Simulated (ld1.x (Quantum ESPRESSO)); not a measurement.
Values are calculated unless marked as measured or tabulated.
# Hardness and transferability of assorted potentials

Generated with ld1.x 7.5 (TM, RRKJ, ultrasoft, PAW), atompaw 4.2 or ONCVPSP 4.0.1. The cutoff is in Ry: for ld1.x and atompaw files where the sum of valence levels is converged to 10 mRy in a Bessel basis, for ONCV files where the hardest occupied wave has 1 mHa per electron of residual kinetic energy. The error is the largest all-electron minus pseudo excitation energy over each file’s own test configurations (ionisations up to +4, promotions, holes and added fractions of an electron), all of which were solved. The labels leave out finer settings (local radius, basis sizes, second energies), which also bear on the numbers. Spin-polarised tests are not counted. The rows are a selection from randomly drawn settings: files with unsolved tests, undetermined cutoffs or missed reference levels are left out.

A true bound ghost makes a file unfit for plane-wave use even where its test errors are small: the radial tests pick states by their node count and pass the ghost by.

```tsv
element	potential	cutoff (Ry)	largest error (meV)	bound ghosts
Cd	TM, PBE, scalar-relativistic, rc 1.80/1.35/1.40 (spd), local s, core correction no, reference 4p6 4d10 5s2 5p0	80	-908	none
Ta	TM, LDA (PZ), fully relativistic, rc 2.30/2.45/1.50 (spd), local s, core correction yes, reference 5d3 6s0 6p0	30	-155	p3/2
Os	TM, LDA (PZ), scalar-relativistic, rc 2.10/1.25/2.20 (spd), local s, core correction yes, reference 5p6 5d6 6s0.5 6p0	110	-360	none
Pu	TM semilocal, PBE, scalar-relativistic, rc 2.15/1.95/2.70/1.40 (spdf), local p, core correction no, reference 5f6 6s2 6p6 6d0 7s0 7p0	120	+3104	none
```

**Question.** Fill in the row for Fe: PAW, LDA (PZ), scalar-relativistic, rc 2.60/3.05/1.35 (spd), local smoothed, core correction yes, reference 3d6 4s1 4p1.

**Answer.** cutoff 60 Ry, largest error -289 meV, bound ghosts: s.

**Question.** Fill in the row for Ar: RRKJ, PBE, scalar-relativistic, rc 1.00/0.85/1.00 (spd), local s, core correction no, reference 3s2 3p4.

**Answer.** cutoff 180 Ry, largest error +76 meV, bound ghosts: none.

Cost: 6 timed runs behind this needed 1 to 3.9 s of wall time each (median 2.1 s), on one thread (processor not recorded).
